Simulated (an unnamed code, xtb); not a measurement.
One start relaxed at several levels (xtb for GFN2-xTB, else the unnamed code in def2-TZVP; the unnamed code runs restricted): C2H6Cl2Si (intended: SMILES [SiH3][C@@H](Cl)CCl), torsions set: Cl3-C2-C4-Cl5 = -60 deg, H6-Si1-C2-Cl3 = 60 deg.

```xyz
11

Si     0.8636     0.8281    -0.9327
C      0.3520    -0.3100     0.4652
Cl     0.7551     0.4791     2.0138
C     -1.1440    -0.6168     0.3865
Cl    -1.6387    -1.7065     1.7094
H      2.3110     1.0764    -0.8578
H      0.5402     0.1984    -2.2217
H      0.1423     2.1039    -0.8145
H      0.9334    -1.2520     0.3766
H     -1.3790    -1.1221    -0.5748
H     -1.7360     0.3214     0.4500
```
Charge 0, spin multiplicity 1.

Bonds are judged by distance (1.2 times the sum of covalent radii, 1.32 for bridging hydrogen, 1.5 where pieces are held stiffly; atoms across a flat four-ring of two O, N, S or halogen bridges, and doubly bridged s-block atoms, are not joined).

| level | first stationary point | lowering from it (kcal/mol) | final structure | point group | C–C bonds (Å) | C–Cl bonds (Å) | C–Si bonds (Å) | lowest mode (cm⁻¹) | rough cost (core-s, shared machine) |
|---|---|---|---|---|---|---|---|---|---|
| GFN2-xTB | minimum | 0.0 | same bonds | C1 | 1.505 | 1.791 to 1.795 | 1.920 | 76 | - |
| PBE | minimum | 0.0 | same bonds | C1 | 1.511 | 1.805 to 1.811 | 1.912 | 93 | 200 |
| B3LYP (VWN5) | minimum | 0.0 | same bonds | C1 | 1.511 | 1.808 to 1.818 | 1.908 | 94 | 400 |

GFN2-xTB: Another start of this set ends 1.41 kcal/mol lower at this level (same bonds; that end against this one: another conformation, Cl–C–C–Si torsions 57° against 176°; C1).
PBE: Another start of this set ends 0.23 kcal/mol lower at this level (same bonds; that end against this one: another conformation, Cl–C–C–Cl torsions 177° against 67°; C1).
B3LYP (VWN5): Another start of this set ends 0.35 kcal/mol lower at this level (same bonds; that end against this one: another conformation, Cl–C–C–Cl torsions 175° against 67°; C1).
